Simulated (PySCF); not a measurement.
Gas-phase reaction: CH3GeH3 + 2 C2H2 (acetylene) → GeH4 + C5H6 (cyclopentadiene)

Energies from PySCF, thermal terms from the rigid-rotor harmonic-oscillator model, ideal gas at 1 bar. † marks an energy on the PBE0/def2-TZVP geometry and frequencies; other levels use their own. CCSD(T) freezes the core. All species are closed-shell singlets. B3LYP is the form with VWN-RPA correlation. Ge: all electrons, no relativistic terms. CCSD(T) isn't extrapolated to the basis-set limit. The harmonic model lacks anharmonicity and excited electronic states, which grow with temperature; levels with a mode under 35 cm⁻¹ are left out. Internal rotation in CH3GeH3 is treated as a harmonic vibration of one conformer, which makes the entropy rough.

```json
[
 {"level": "B3LYP/def2-TZVP†", "ΔE electronic, kJ": "-286", "ΔH°(298 K), kJ": "-273", "ΔS°(298 K), J/K": "-179", "ΔG°(2500 K), kJ": "211"},
 {"level": "BLYP/def2-TZVP†", "ΔE electronic, kJ": "-261", "ΔH°(298 K), kJ": "-248", "ΔS°(298 K), J/K": "-179", "ΔG°(2500 K), kJ": "235"},
 {"level": "CCSD(T)/def2-SVP†", "ΔE electronic, kJ": "-319", "ΔH°(298 K), kJ": "-305", "ΔS°(298 K), J/K": "-179", "ΔG°(2500 K), kJ": "178"},
 {"level": "M06-2X/def2-TZVP†", "ΔE electronic, kJ": "-290", "ΔH°(298 K), kJ": "-277", "ΔS°(298 K), J/K": "-179", "ΔG°(2500 K), kJ": "206"},
 {"level": "PBE/def2-TZVP†", "ΔE electronic, kJ": "-330", "ΔH°(298 K), kJ": "-316", "ΔS°(298 K), J/K": "-179", "ΔG°(2500 K), kJ": "167"},
 {"level": "PBE0/def2-SVP†", "ΔE electronic, kJ": "-382", "ΔH°(298 K), kJ": "-368", "ΔS°(298 K), J/K": "-179", "ΔG°(2500 K), kJ": "115"},
 {"level": "PBE0/def2-TZVP", "ΔE electronic, kJ": "-346", "ΔH°(298 K), kJ": "-332", "ΔS°(298 K), J/K": "-179", "ΔG°(2500 K), kJ": "151"},
 {"level": "LDA/def2-TZVP†", "ΔE electronic, kJ": "-413", "ΔH°(298 K), kJ": "-399", "ΔS°(298 K), J/K": "-179", "ΔG°(2500 K), kJ": "84"}
]
```
ΔH° is lowest at LDA/def2-TZVP† and highest at BLYP/def2-TZVP†. No reference value is set beside these.
